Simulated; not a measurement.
Computed with an electronic-structure code on PBE0-D4/def2-TZVP structures; ΔE is electronic, products minus reactants. CCSD(T)/CBS is the MP2 limit (def2-TZVPP, def2-QZVPP) plus CCSD(T) − MP2 in def2-TZVPP, frozen cores. This one scheme is used for every species. DFT in def2-TZVPP. HSE06 is defined as in plane-wave codes. One conformer a species, not always the lowest.

Reaction (formal exchange of groups at a C–Cl bond): `CC(Cl)BN` + CH₄ → `CC(C)BN` + HCl

(1) Is it downhill or uphill in electronic energy at CCSD(T)/CBS, and by how much? (An estimate is asked.)

(2) What do these levels give: BLYP-D4, r2SCAN-D4, HSE06-D4, B2PLYP, PBE-QIDH, revPBE, r2SCAN, RPA@PBE/def2-TZVPP, HF/def2-QZVPP, MP2/def2-QZVPP, HF/CBS(def2), CCSD/CBS(def2)? (An estimate is asked.)

(3) What do rigid-rotor, harmonic-oscillator terms from PBE0-D4/def2-TZVP frequencies (298.15 K, 1 bar) make of the CCSD(T)/CBS value? (Best estimate.)

Largest T1 diagnostic among the species: 0.011.

Results:

(1) The calculation gave: Nearly level: ΔE = 0.00 eV.

(2) The program gave: BLYP-D4 0.11, r2SCAN-D4 0.06, HSE06-D4 0.02, B2PLYP 0.05, PBE-QIDH -0.01, revPBE 0.09, r2SCAN 0.07, RPA@PBE/def2-TZVPP -0.03, HF/def2-QZVPP 0.03, MP2/def2-QZVPP -0.01, HF/CBS(def2) 0.03, CCSD/CBS(def2) -0.02 eV.

(3) Computed: ΔZPE = -0.03 eV, ΔH = -0.03 eV, ΔS = 2 J/(mol·K), ΔG = -0.04 eV.

In def2-TZVPP, CCSD(T) changes the Hartree–Fock value by −0.06 eV (the triples alone add +0.02 eV) and MP2 changes it by −0.06 eV. At CCSD(T), def2-SVP lies −0.08 eV from the extrapolated value and def2-TZVPP −0.03 eV.

Wall times of runs on species here (2 to 15 atoms): BLYP-D4/def2-TZVPP single point (4 runs), 0.2 to 2.6 s each on 2 to 4 threads; CCSD(T)/def2-QZVPP single point (2 runs), 0.95 to 4.8 s each on 2 threads; PBE0-D4/def2-TZVP relaxation (4 runs), 0.65 to 30 s each on 2 to 4 threads; PBE0-D4/def2-TZVP vibrational analysis (4 runs), 1.5 s to 3.7 min each on 2 to 4 threads. The processor was Arm Neoverse V1 (where recorded). Some hosts were shared, so the times are rough. The program was a development build.
